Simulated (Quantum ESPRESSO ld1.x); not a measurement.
Species: At I. Configuration: [Hg] 6p4.5 7s0.5 (fractional occupations, a model configuration).

Calculated with ld1.x of Quantum ESPRESSO 7.5: scalar-relativistic Kohn-Sham, LDA (Slater exchange, Perdew-Wang correlation), spin-polarised, spherical densities, point nucleus; open shells are filled with parallel spins first.

Energy parts (eV):
part                      energy
total                  -621939.4
kinetic                 710838.3
electron-nucleus      -1558971.1
Hartree                 237054.7
exchange-correlation    -10861.4

Orbitals (lengths in bohr, moments of r in powers of bohr):
\begin{tabular}{lrrrrr}
orbital & occ. & eigenvalue (eV) & <r> & <1/r> & <r^4> \\ \hline
1s up & 1 & -95873.0 & 0.01529 & 107.3 & 2.952e-07 \\
1s down & 1 & -95873.0 & 0.01529 & 107.3 & 2.952e-07 \\
2s up & 1 & -17383.6 & 0.06431 & 25.23 & 0.00004197 \\
2s down & 1 & -17383.6 & 0.06431 & 25.23 & 0.00004197 \\
2p up & 3 & -14786.0 & 0.05884 & 21.85 & 0.00003572 \\
2p down & 3 & -14785.9 & 0.05884 & 21.85 & 0.00003572 \\
3s up & 1 & -4242.58 & 0.1660 & 9.338 & 0.001497 \\
3s down & 1 & -4242.56 & 0.1660 & 9.338 & 0.001497 \\
3p up & 3 & -3505.96 & 0.1686 & 8.369 & 0.001701 \\
3p down & 3 & -3505.94 & 0.1686 & 8.369 & 0.001701 \\
3d up & 5 & -2789.18 & 0.1529 & 7.832 & 0.001305 \\
3d down & 5 & -2789.16 & 0.1529 & 7.832 & 0.001305 \\
4s up & 1 & -999.979 & 0.3634 & 4.042 & 0.03191 \\
4s down & 1 & -999.949 & 0.3634 & 4.042 & 0.03191 \\
4p up & 3 & -758.774 & 0.3887 & 3.611 & 0.04325 \\
4p down & 3 & -758.742 & 0.3887 & 3.611 & 0.04325 \\
4d up & 5 & -490.545 & 0.4066 & 3.254 & 0.05672 \\
4d down & 5 & -490.509 & 0.4066 & 3.255 & 0.05671 \\
4f up & 7 & -196.879 & 0.4178 & 2.883 & 0.08093 \\
4f down & 7 & -196.840 & 0.4178 & 2.883 & 0.08090 \\
5s up & 1 & -188.778 & 0.7878 & 1.747 & 0.6874 \\
5s down & 1 & -188.695 & 0.7877 & 1.747 & 0.6869 \\
5p up & 3 & -118.957 & 0.8948 & 1.501 & 1.190 \\
5p down & 3 & -118.862 & 0.8944 & 1.502 & 1.186 \\
5d up & 5 & -41.8228 & 1.124 & 1.169 & 3.421 \\
5d down & 5 & -41.6250 & 1.121 & 1.172 & 3.364 \\
6s up & 1 & -21.7977 & 1.936 & 0.6670 & 26.81 \\
6s down & 1 & -21.0804 & 1.930 & 0.6703 & 26.60 \\
6p up & 3 & -8.7364 & 2.561 & 0.4975 & 91.99 \\
6p down & 1.5 & -7.9397 & 2.575 & 0.4962 & 95.91 \\
6d up & 0 & -0.0587 & 9.629 & 0.1419 & 40850 \\
7s up & 0.5 & -1.7380 & 6.121 & 0.2035 & 2938 \\
7s down & 0 & -1.3801 & 6.465 & 0.1929 & 3822 \\
7p up & 0 & -0.4404 & 9.576 & 0.1291 & 18660 \\
7p down & 0 & -0.2760 & 10.72 & 0.1154 & 31510 \\
\end{tabular}

The highest occupied level is 7s up at -1.738 eV. Summed over all electrons, <r^2> = 91.70 bohr^2, which gives a Langevin (diamagnetic) susceptibility term of -72.6 x 10^-6 cm^3/mol. The density falls to 0.001 e/bohr^3 at r = 4.75 bohr.

The calculation behind this needed 1 s of wall time on one thread (processor not recorded).
